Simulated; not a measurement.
BH5O (SMILES B.O) moved off its minimum; all values from the program, cores frozen in correlated methods.
(charge 0, multiplicity 1)
```xyz
7

B      0.90531     0.02863     0.44977
H      1.27159    -1.08462     0.38204
H      1.45637     0.83385    -0.26135
H      0.65072     0.68042     1.40610
O     -0.80176    -0.18351    -0.26793
H     -0.70734    -0.51383    -1.27938
H     -1.12653     0.84044    -0.40333
```

Forces at PBE/def2-TZVPP (eV/Å):

```csv
atom,Fx,Fy,Fz
B1,-0.357,1.018,-0.763
H2,0.149,-0.643,0.300
H3,-0.002,-0.194,-0.681
H4,-0.402,-0.409,0.870
O5,-0.270,2.608,-3.258
H6,-0.155,0.978,3.065
H7,1.037,-3.358,0.467
```

Problem. Give the forces (eV/Å), the total energy and the dipole at CCSD(T)/cc-pVTZ.

Solution. 
| atom | Fx | Fy | Fz |
|---|---|---|---|
| B1 | -0.210 | 1.164 | -0.749 |
| H2 | 0.072 | -0.491 | 0.335 |
| H3 | -0.096 | -0.342 | -0.642 |
| H4 | -0.404 | -0.571 | 0.782 |
| O5 | -0.313 | 2.862 | -3.683 |
| H6 | -0.213 | 1.156 | 3.479 |
| H7 | 1.163 | -3.779 | 0.477 |
Energy -102.8710 hartree, dipole 4.02 D.
